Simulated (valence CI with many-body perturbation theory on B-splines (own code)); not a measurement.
Results of a calculation; reference values are marked as such.
Ds XCVIII: input, log and results

Method: valence CI with perturbative core correlation (CI+MBPT): three valence electrons over a frozen Dirac-Fock core [Ne], radial functions for each j: 11 s, 11 p, 10 d, 8 f, 5 g, 2 h, with the one-electron correlation potential Σ1 (screened to all orders), the two-electron term Σ2, the three-electron term Σ3, Breit, model QED; selected single and double excitations, second order for the rest, scaled by the run's own slope (own B-spline code, finite nucleus).

Command, and the settings that its task file holds:

```sh
python run_cv.py task.json out
```

```
atom Ds  Z=110  mass_number=282  rms_radius_fm=6.0522
core [Ne]
valence 3s2 3p1
avg = 1
basis = M
breit = 1
cap = 32000
capref = 2000
cscale = 1
de = 0.0
dress = 0
eps = 2e-08
extrap = 1
h = 0.27
hh = 1
l2 = 3
lcore = 6
maxit = 60
n2 = 5
natural = 1
nlev = 150
nno = [5, 5, 5, 4, 2, 1]
nroot = 36
nsp = [6, 6, 5, 4, 3, 1]
pt2 = 1
qed = 1
rpa = 1
s1 = 1
s2 = 1
s3 = 1
screen = 1
tol = 2e-05
whole = 1
```

It took 82 s on 1 thread of Arm Neoverse V1, on a shared host.

Log. The first blocks belong to the next ion, which gives the ionisation energy. Fields: 2J, parity (1 odd), roots, reference size, generating configurations, candidates as configurations/state functions, variational space P, stored matrix elements, Davidson steps; e2 is the range of second-order energies in hartree. The first line gives the box (bohr), its intervals, the orbitals and the steps of their self-consistent field. Window is the range of levels sought, series limit the energy at which the first omitted orbital would enter, core excitation an estimate of the first excitation out of the core, left out the lowest levels not solved, and shifts from estimates the range by which levels moved from their first estimate, all in cm⁻¹.

```
rmax 1.9 intervals 55 orbitals 83 references ['3s2 3p', '3s2 3d', '3s 3p2', '3s 3p 3d', '3p3'] scf 2 t 0.9
2J=0 par=0 roots 2 ref 19 generators 2 cand 397/397 P 412/412 nnz 0 it 0
2J=0 par=0 roots 2 ref 19 generators 2 cand 4/4 P 414/414 nnz 0 it 0
   second order: generators 4 cand 2/2 e2 -0.00000 -0.00000
2J=0 par=1 roots 2 ref 17 generators 2 cand 344/344 P 342/342 nnz 0 it 0
2J=0 par=1 roots 2 ref 17 generators 2 cand 19/19 P 358/358 nnz 0 it 0
   second order: generators 2 cand 3/3 e2 -0.00000 -0.00000
reference levels 1216, estimated 567, window 84413910 1/cm; series limit 128633712, core excitation 144180536
2J=1 par=1 roots 19 ref 94 generators 17 cand 6204/9411 P 4280/6399 nnz 4.3e+06 it 6
2J=1 par=1 roots 19 ref 94 generators 22 cand 4586/6886 P 7364/11325 nnz 1.2e+07 it 7
   second order: generators 30 cand 6165/9174 e2 -0.00001 -0.00000
2J=1 par=0 roots 19 ref 93 generators 20 cand 6300/9529 P 4288/6400 nnz 4.4e+06 it 5
2J=1 par=0 roots 19 ref 93 generators 22 cand 4592/6861 P 7344/11307 nnz 1.2e+07 it 5
   second order: generators 30 cand 4496/6519 e2 -0.00001 -0.00000
2J=3 par=1 roots 29 ref 150 generators 21 cand 11096/24100 P 3503/7261 nnz 6.4e+06 it 5
2J=3 par=1 roots 29 ref 150 generators 25 cand 10225/22026 P 8892/19678 nnz 3.6e+07 it 6
   second order: generators 35 cand 7385/16292 e2 -0.00002 -0.00000
2J=3 par=0 roots 26 ref 144 generators 20 cand 10099/22440 P 3486/7257 nnz 6.4e+06 it 5
2J=3 par=0 roots 26 ref 144 generators 22 cand 9220/20367 P 8690/19397 nnz 3.6e+07 it 5
   second order: generators 33 cand 7562/16533 e2 -0.00003 -0.00000
2J=5 par=0 roots 26 ref 148 generators 19 cand 11346/31374 P 3180/7259 nnz 6.7e+06 it 5
2J=5 par=0 roots 26 ref 148 generators 20 cand 10551/29302 P 8859/22803 nnz 5e+07 it 7
   second order: generators 31 cand 7097/17468 e2 -0.00004 -0.00000
2J=5 par=1 roots 25 ref 149 generators 16 cand 11064/28777 P 3183/7264 nnz 6.7e+06 it 4
2J=5 par=1 roots 25 ref 149 generators 20 cand 11418/28582 P 8690/21796 nnz 4.7e+07 it 7
   second order: generators 29 cand 8529/21745 e2 -0.00003 -0.00000
2J=7 par=1 roots 16 ref 116 generators 11 cand 8664/24666 P 2774/6400 nnz 5.6e+06 it 4
2J=7 par=1 roots 16 ref 116 generators 12 cand 7683/22019 P 7132/18428 nnz 3.8e+07 it 5
   second order: generators 20 cand 7412/22635 e2 -0.00003 -0.00000
2J=7 par=0 roots 15 ref 110 generators 12 cand 11145/30148 P 2804/6399 nnz 5.6e+06 it 5
...
2J=9 par=0 roots 8 ref 72 generators 9 cand 5006/13809 P 5466/13490 nnz 2.3e+07 it 5
   second order: generators 12 cand 2423/6718 e2 -0.00003 -0.00000
2J=11 par=1 roots 3 ref 28 generators 5 cand 6474/17918 P 2781/6398 nnz 6.1e+06 it 5
2J=11 par=1 roots 3 ref 28 generators 7 cand 5043/14046 P 4119/10126 nnz 1.4e+07 it 4
   second order: generators 9 cand 4829/13361 e2 -0.00004 -0.00001
2J=11 par=0 roots 2 ref 30 generators 2 cand 4550/11937 P 2432/5312 nnz 4.4e+06 it 4
2J=11 par=0 roots 2 ref 30 generators 4 cand 5030/13086 P 3191/7432 nnz 8.2e+06 it 4
   second order: generators 4 cand 4271/10966 e2 -0.00002 -0.00001
left out: unestimated 118934859, estimated 92331270, shifts from estimates -9 to 32
operators 0.9
```

The Davidson iterations converged.

No measured spectrum was set against this ion. As an estimate, large intervals hold to a few tenths of a per cent, small ones and those within an open d or f shell to about a per cent.

```
Valence energy                            : -2100.484 hartree
Ionisation energy                         : 18634 eV (NIST: 18600 ± 400 eV (theoretical))
Reference configurations for the orbitals : 3s2 3p, 3s2 3d, 3s 3p2, 3s 3p 3d, 3p3
Radial orbitals                           : 83
Box radius                                : 1.923 bohr
Largest variational space                 : 22803
Lowest levels                             : (3s^2 3p1/2) J=1/2 0.00, (3s 3p1/2^2) J=1/2 23.72, (3s^2 3p3/2) J=3/2 200.75, (3s 3p1/2 3p3/2) J=3/2 [a] 220.27, (3s 3p1/2 3p3/2) J=5/2 222.60, (3s 3p1/2 3p3/2) J=3/2 [b] 224.28, (3s 3p1/2 3p3/2) J=1/2 226.32, (3s^2 3d3/2) J=3/2 230.32, (3s 3p1/2 3d3/2) J=3/2 [a] 245.63, (3s 3p1/2 3d3/2) J=5/2 248.17, (3p1/2^2 3p3/2) J=3/2 248.50, (3s 3p1/2 3d3/2) J=1/2 251.95, (3s 3p1/2 3d3/2) J=3/2 [b] 253.85, (3s^2 3d5/2) J=5/2 265.41 Ry
```

Levels are named by their leading jj configuration (3d3/2^4 stands for four electrons in 3d with j = 3/2), which in mixed levels can hold well under half, so a name can repeat and another be missing. Letters in brackets count levels of one name in rising energy.
